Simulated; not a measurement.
BaF$_{2}$, charge +1, doublet, geometry from GFN2-xTB (such geometries of metal compounds can be far from the true shape) (a state made from the parent by changing its charge; the spin is typed, not shown lowest) (core potentials on Ba).

The program was given this input:
Input:
```yaml
crystal:
  periodic: [false, false, false]
  atoms:
    - {symbol: Ba, position_ang: [0.24590841, 0.26552384, 0.24588166]}
    - {symbol: F, position_ang: [-0.97404067, 0.32198571, -1.79572242]}
    - {symbol: F, position_ang: [-0.55605609, -1.97413404, 0.26579212]}
basis:
  gaussian:
    orbitals: def2-SVP
hamiltonian:
  xc: pbe
total_charge: 1
magnetization: {spin_polarized: true, initial_magnetization: 1}
```

**Question.** What does this run give for the <S^2>, number of basis functions, total energy?

**Answer.** 
```json
{
 "<S^2>": "0.754",
 "number_of_basis_functions": "58",
 "total_energy": "-6112.0392 eV"
}
```

**Question.** Roughly what does it cost on one core?

**Answer.** roughly 12 core-seconds.
